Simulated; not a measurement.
`C[N](C)[Hf]([Cl])([N](C)C)[N](C)C` and `C[N](C)[Hf]([OH])([Cl])[N](C)C` differ in one atom or group.

PBE0-D4/def2-TZVP geometries, multiplicity 1. Each molecule was computed in one conformer, which needn't be the lowest.

Elements past krypton have def2 core potentials.

```
                                          property  `C[N](C)[Hf]([Cl])([N](C)C)[N](C)C`
size of the dipole moment (ωB97M-V/def2-TZVPP) / D                                 2.77
    size of the dipole moment (PBE/def2-TZVPP) / D                                 2.89
               LUMO energy (B3LYP/def2-TZVPP) / eV                                -0.03
                HOMO energy (PBE0/def2-TZVPP) / eV                                -6.35
           HOMO–LUMO gap (ωB97M-V/def2-TZVPP) / eV                                10.12
             LUMO energy (ωB97M-V/def2-TZVPP) / eV                                 1.47
```

Task: What does the change do to each property? (Best estimate.)

Result: The calculation gave: 
| property | `C[N](C)[Hf]([OH])([Cl])[N](C)C` | shift |
| --- | --- | --- |
| size of the dipole moment (ωB97M-V/def2-TZVPP) / D | 3.14 | 0.37 |
| size of the dipole moment (PBE/def2-TZVPP) / D | 3.21 | 0.32 |
| LUMO energy (B3LYP/def2-TZVPP) / eV | -0.19 | -0.16 |
| HOMO energy (PBE0/def2-TZVPP) / eV | -6.40 | -0.05 |
| HOMO–LUMO gap (ωB97M-V/def2-TZVPP) / eV | 9.92 | -0.20 |
| LUMO energy (ωB97M-V/def2-TZVPP) / eV | 1.25 | -0.22 |

With PBE0 the HOMO falls by 0.05 eV and the LUMO falls by 0.11 eV, so the gap narrows by about 0.06 eV. PBE moves the HOMO by -0.05 eV and ωB97M-V by -0.02 eV. Dipoles are sizes alone; their direction can turn.

B3LYP here is the variant with VWN-RPA as its local correlation; programs differ in this.

Positive LUMOs are unbound, so they and the gaps depend on the basis.

Wall-clock times of runs on species here (22 to 29 atoms): PBE0-D4/def2-TZVPP single point (2 runs), 2.7 to 3.4 s each; B97M-V/def2-TZVPP single point (2 runs), 4.2 to 4.7 s each; wB97M-V/def2-TZVPP single point (2 runs), 6 s each; PBE0-D4/def2-TZVP relaxation (2 runs), 51 to 81 s each. They ran on one NVIDIA H100 GPU, with 4 to 11 threads of AMD EPYC 7R13. The hosts and some GPUs were shared, so the times are rough. The program was a development build.
